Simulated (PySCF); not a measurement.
## Ions at one geometry of Bi(NC)3

PySCF 2.14.0, RKS PBE0, Bi def2-SVP with ECP60, N def2-SVP, C def2-SVP; non-relativistic Hamiltonian with scalar-relativistic core potentials where named; density fitting; no spin-orbit coupling; singlets restricted, open shells unrestricted. The geometry is relaxed for charge 0, singlet, vacuum:

```xyz
7

Bi    0.0000    0.0000    1.0869
N     1.8211    0.0000   -0.0497
C     2.9051    0.0000   -0.5245
N    -0.9105    1.5771   -0.0497
C    -1.4525    2.5159   -0.5245
N    -0.9105   -1.5771   -0.0497
C    -1.4526   -2.5159   -0.5245
```

Energies count from the relaxed state; an electron taken off or put on is at rest in vacuum. Charges and spins are Mulliken's.

```tsv
state	energy (eV)	spin squared	charge on Bi1 (e)	spin on Bi1 (e)	dipole about the centre of mass (D)
charge 0, singlet, vacuum	0.00	0.00	1.33	0.00	6.78
charge +1, doublet, vacuum	10.66	0.77	1.53	0.04	2.54
```

Problem. What does the state charge -1, doublet, vacuum give?

Solution. energy (eV) -1.12, spin squared 0.75, charge on Bi1 (e) 0.72, spin on Bi1 (e) 0.80, dipole about the centre of mass (D) 7.49.

With an electron taken off (doublet) the charges change, summed by element, by Bi +0.20 e, N +0.07 e, C +0.73 e. The vertical ionisation energy is 10.66 eV, against −ε(HOMO) = 8.93 eV of the relaxed state. The level lies 1.7 eV too high, as is usual for semilocal functionals and global hybrids, which keep a self-interaction error.

With an electron put on (doublet) the charges change, summed by element, by Bi -0.61 e, N +0.15 e, C -0.54 e. The vertical electron affinity is 1.12 eV, against −ε(LUMO) = 2.84 eV of the relaxed state. The basis has no diffuse functions, which an added electron needs. The added electron's level lies above zero.

Open shells may have lower solutions than those found.

Run times: 4 timed runs behind this (inputs of 7 atoms) needed 5.1 to 80 s of wall time each, on 2 threads of Arm Neoverse V1. The hosts were shared with other jobs.
